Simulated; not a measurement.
Species: U+. Configuration: [Rn] 5f3 7s2 (the NIST ground configuration). All-electron calculation, scalar-relativistic Kohn-Sham, AM05, spin-polarised, spherical densities, finite nucleus; open shells are filled with parallel spins first (spin-orbit coupling, left out, can overturn this in heavy ions); Fermi nuclear charge, rms radius 5.8571 fm. Program: a radial shooting solver on a logarithmic mesh with Libxc functionals.

Radial electron density D(r) = 4 pi r^2 rho(r):

r (bohr),D(r) (e/bohr),spin D(r)
0.001028,22.79,0.00000978
0.001206,27.97,0.0000119
0.001416,34.13,0.0000143
0.001661,41.34,0.0000170
0.001934,49.23,0.0000198
0.002269,58.63,0.0000229
0.002663,69.05,0.0000260
0.003125,80.28,0.0000286
0.003667,91.95,0.0000303
0.004269,103.0,0.0000304
0.00501,113.7,0.0000280
0.00588,122.8,0.0000218
0.0069,129.4,0.0000102
0.008032,132.5,-0.00000732
0.009426,132.2,-0.0000346
0.01106,128.7,-0.0000730
0.01298,123.3,-0.000125
0.01523,118.3,-0.000194
0.01773,116.8,-0.000282
0.02081,121.2,-0.000409
0.02442,133.0,-0.000597
0.02866,150.4,-0.000886
0.03363,168.2,-0.00132
0.03915,179.2,-0.00189
0.04595,179.0,-0.00249
0.05392,167.0,-0.00249
0.06327,151.0,-0.000260
0.07425,143.0,0.00769
0.08644,149.3,0.0261
0.1014,165.2,0.0653
0.119,173.8,0.134
0.1397,161.2,0.235
0.1639,132.4,0.361
0.1908,110.0,0.475
0.224,108.0,0.541
0.2628,120.7,0.504
0.3084,123.6,0.349
0.3619,104.0,0.137
0.4214,74.55,-0.000627
0.4945,50.97,0.0689
0.5803,41.56,0.445
0.6809,38.37,1.08
0.7991,32.83,1.76
0.9303,24.99,2.24
1.092,17.70,2.41
1.281,13.15,2.21
1.503,10.19,1.75
1.75,7.609,1.24
2.054,4.985,0.765
2.41,2.963,0.423
2.828,1.766,0.212
3.319,1.146,0.0922
3.864,0.7780,0.0309
4.535,0.4612,0.00218
5.321,0.2197,-0.00489
6.245,0.07966,-0.00356
7.328,0.02113,-0.00138
8.531,0.004319,-0.000368
10.01,0.0005485,-0.0000590

D(r) has 4 maxima, at r = 0.00856, 0.0424, 0.118, 0.292 bohr, and minima at 0.0173, 0.0748, 0.208 bohr, inside which lie 1.84, 10.85, 30.07 electrons.

Timing: the run behind this took 0.34 s on one thread (processor not recorded).
